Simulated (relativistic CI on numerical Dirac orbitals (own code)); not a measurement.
Level scheme of Ac77+

These numbers are calculated, not measured: Dirac-Coulomb-Breit CI, separate exchange-only KLI orbitals for each configuration, model QED (radiative potential, 1s self-energy scaled to tabulated hydrogen-like ionisation energies), unscaled Slater integrals (own radial code, finite nucleus).

Configuration list (outside the closed core [Ne]): 3s2, 3s 3p, 3p2, 3s 3d, 3d2, 3p 3d, 3p 4s, 3d 4s, 3s 4s, 3s 4p, 3s 4d, 3s 4f, 3s 5s, 3s 5p, 4s2, 3s 5d, 3s 5f, 3s 5g, 3s 6s, 3s 6p, 3s 6d. Levels of other configurations are missing.

```
No.  Configuration  Term  J  E (10³ cm⁻¹)    %  Landé g  Lifetime (s)
  1            3s2    1S  0           0.0   99                       
  2          3s 3p   3P°  0        1537.3  100                       
  3          3s 3p   3P°  1        1707.0   70    1.320      3.19e-11
  4            3p2    3P  0        3648.4   68               5.04e-12
  5          3s 3p   3P°  2        8826.8  100    1.477      2.92e-10
  6          3s 3p   1P°  1        9209.6   70    1.132      6.75e-14
  7            3p2    1D  2       10734.8   49    1.119      5.27e-13
  8            3p2    3P  1       10785.2  100    1.480      9.29e-14
  9          3s 3d    3D  1       11003.3  100    0.482      1.15e-13
 10          3s 3d    3D  2       11187.4   56    1.116      5.89e-14
 11          3s 3d    3D  3       12572.0  100    1.313      1.57e-12
 12          3p 3d   3F°  2       12648.4   75    0.741      1.29e-11
 13          3s 3d    1D  2       12744.9   66    1.040      8.71e-13
 14          3p 3d   3D°  1       13025.5   51    0.809      8.93e-14
 15          3p 3d   3P°  2       14423.9   48    1.268      1.41e-12
 16          3p 3d   3F°  3       14462.3   48    1.092      1.84e-12
 17            3p2    3P  2       18141.2   65    1.307      4.65e-14
 18            3p2    1S  0       18344.3   67               4.70e-14
 19          3p 3d   3D°  2       20086.2   52    1.033      5.30e-14
 20          3p 3d   3F°  3       20186.2   51    1.061      5.64e-14
 21          3p 3d   3P°  0       20190.0  100               5.15e-14
 22          3p 3d   3P°  1       20192.5   57    1.073      5.20e-14
 23          3p 3d   3F°  4       21536.5  100    1.230      9.97e-14
 24          3p 3d   3P°  2       21654.3   44    1.209      8.84e-14
 25          3p 3d   3D°  3       21835.7   66    1.201      8.83e-14
 26          3p 3d   1P°  1       21970.3   63    1.060      8.20e-14
 27            3d2    3F  2       22153.1   71    0.763      6.13e-14
 28            3d2    3P  0       22435.7   66               5.70e-14
 29            3d2    3F  3       23677.8  100    1.063      1.16e-13
 30            3d2    3P  2       23798.6   50    1.154      1.09e-13
 31            3d2    1G  4       23827.2   75    1.042      1.24e-13
 32            3d2    3P  1       23860.3  100    1.482      1.06e-13
 33            3d2    3F  4       25291.8   75    1.169      8.78e-13
 34            3d2    1D  2       25402.8   47    1.190      7.43e-13
 35            3d2    1S  0       25687.8   66               5.54e-13
 36          3s 4s    3S  1       40926.2  100    1.979      5.73e-15
 37          3s 4s    1S  0       41090.6  100               5.92e-15
 38          3s 4p   3P°  0       41722.0  100               2.13e-14
 39          3s 4p   3P°  1       41736.1   67    1.313      6.71e-15
 40          3p 4s   3P°  0       42741.5  100               7.69e-15
 41          3p 4s   3P°  1       42747.9   67    1.313      6.55e-15
 42          3s 4p   3P°  2       44686.9  100    1.485      3.59e-14
 43          3s 4p   1P°  1       44735.4   67    1.158      8.55e-15
 44          3s 4d    3D  1       45475.6  100    0.492      4.08e-15
 45          3s 4d    3D  2       45484.3   62    1.087      4.09e-15
```

Energies count from the lowest computed level; ° marks odd parity; lifetimes are radiative, by E1, M1, E2, M2 decay to levels of this space only; some are left blank where a channel outside the calculation adds to the decay or the decay crosses a small, uncertain gap.

The mean weight of the leading LS term, summed over parents, in these 45 levels is 75 %, and that of the leading jj configuration (from the same eigenvectors) 99 %, so jj coupling describes them better and the LS labels are nominal.

At this charge energies of transitions that change n are usually good to better than 1 %, and those within a shell (Δn = 0) to a few per cent.

LS names give the leading component of a level, which can be under half, so a name can repeat, a term be missing and a line seem to break the LS rules.

Cost: the run behind this took 1.3 s (wall time) on one thread (processor not recorded).
